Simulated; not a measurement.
The numbers below are computed, except where a source is named.
Pm+, configuration [Kr] 4d10 4f5 5s2 5p5.75 6s1 5f0.25 (fractional occupations, a model configuration). Code: a radial shooting solver on a logarithmic mesh with Libxc functionals. Model: scalar-relativistic Kohn-Sham, PBE, spin-unpolarised, spherical densities, finite nucleus; Fermi nuclear charge, rms radius 4.962 fm.

Local quantities along the radius. ELF = 1/(1 + alpha^2) is the electron localisation function; alpha = (tau - tau_W)/tau_unif compares the Pauli kinetic energy density with that of the uniform gas; s = |grad rho|/(2 (3 pi^2)^(1/3) rho^(4/3)) is the reduced gradient; r v_xc is r times the local exchange-correlation potential (hartree bohr); 4 pi r^2 rho is in e/bohr. tau is taken from the large components.

r (bohr),ELF,alpha,s,r v_xc,4 pi r^2 rho
0.0008246,0.999,0.02386,0.9168,-0.1073,2.452
0.001154,0.999,0.02408,0.7707,-0.1196,4.300
0.001615,0.999,0.02518,0.6683,-0.1396,7.418
0.002278,0.999,0.02764,0.5986,-0.1695,12.66
0.003187,0.999,0.03213,0.5583,-0.2088,20.67
0.00446,0.998,0.04030,0.5415,-0.2586,32.28
0.006241,0.997,0.05580,0.5471,-0.3182,47.40
0.008734,0.992,0.08794,0.5763,-0.3840,63.94
0.01232,0.973,0.1662,0.6323,-0.4496,77.22
0.01724,0.879,0.3715,0.7017,-0.5002,80.63
0.02412,0.557,0.8919,0.7106,-0.5305,74.60
0.03376,0.325,1.441,0.5016,-0.5584,71.79
0.04724,0.503,0.9943,0.2873,-0.6875,86.71
0.0661,0.738,0.5966,0.3460,-0.8496,105.8
0.09324,0.608,0.8025,0.4915,-0.9029,96.29
0.1305,0.335,1.410,0.3542,-0.8982,79.11
0.1826,0.626,0.7723,0.2340,-1.130,91.39
0.2555,0.718,0.6260,0.4940,-1.203,77.67
0.3575,0.228,1.842,0.5353,-0.9758,39.19
0.5043,0.611,0.7980,0.1895,-1.244,41.84
0.7057,0.677,0.6903,0.4971,-1.313,34.44
0.9875,0.311,1.490,0.6394,-1.082,15.50
1.382,0.511,0.9779,0.5231,-1.096,9.384
1.934,0.575,0.8594,0.9183,-0.9892,4.660
2.728,0.136,2.524,1.497,-0.7136,1.256
3.817,0.137,2.508,1.486,-0.6010,0.4258
5.341,0.101,2.981,2.557,-0.4807,0.1410
7.474,0.001,29.89,2.637,-0.3971,0.03655
10.46,0.001,26.66,1.542,-0.4771,0.02756
14.75,0.001,36.26,4.240,-0.3358,0.01179
20.64,0.000,127.4,14.22,-0.2198,0.001278

On this mesh the ELF has minima near r = 0.034, 0.13, 0.36, 0.99, 3.2 bohr, which separate the shells, and maxima near 0.066 (0.74), 0.22 (0.74), 0.60 (0.74), 1.6 (0.63), 4.5 (0.25).

Self-consistent cycle (total energy in hartree, residual of the potential): 1: -10018.24698, 4e+00; 2: -10019.27530, 2e+00; 3: -10019.49277, 6e-01; 4: -10019.49419, 1e-01; 5: -10019.49862, 6e-02; 6: -10019.50050, 3e-02; 7: -10019.50064, 1e-02; 8: -10019.50066, 5e-03; 9: -10019.50066, 5e-04; 10: -10019.50066, 2e-04; 11: -10019.50066, 8e-05; 12: -10019.50066, 3e-06; 13: -10019.50066, 1e-06; 14: -10019.50066, 3e-07; 15: -10019.50066, 3e-08; 16: -10019.50066, 2e-08; 17: -10019.50066, 5e-09.

Timing: the run behind this took 0.23 s of wall time on one thread (processor not recorded).
